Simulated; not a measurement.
NaC4⁺, relaxed as a triplet with UKS r2SCAN-D4/def2-SVP, starting from the r2SCAN-D4/def2-SVP geometry of the charge +1 singlet. Force threshold 0.02 eV/Å.

At PBE0-D4/def2-TZVP a broken-symmetry singlet of charge 1 lies 0.42 eV below the triplet, each at its own geometry. The structure comes from a short search, and lower isomers may exist.

Start:

```xyz
5

Na   -2.1930    0.1049   -2.0247
C     1.4621   -0.0666    1.3488
C     0.0301   -0.0656    1.0488
C    -0.3483    0.0122   -0.3205
C     1.0491    0.0151   -0.0524
```

```
step  energy (eV)  largest force component (eV/Å)  SCF passes
   1   -8540.9608                           4.044          36
   2   -8541.1535                           1.887          41
   3   -8541.2037                           0.375          42
   4   -8541.2048                           0.090          41
   5   -8541.2060                           0.057          40
   6   -8541.2060                           0.013          42
```

Force components are those of the run's own axes.

End:

```xyz
5

Na   -2.140    0.100   -1.975
C     1.400   -0.066    1.292
C     0.037   -0.066    1.059
C    -0.358    0.017   -0.330
C     1.061    0.015   -0.046
```

By distances, no bond broke or formed. The bond that changes most is Na1–C4, from 2.51 to 2.43 Å (atoms count from 1).

No frequencies were taken in this run, so the end may be a saddle point.

Run time 4.2 s (4 threads of AMD EPYC 9R45 on a shared host).
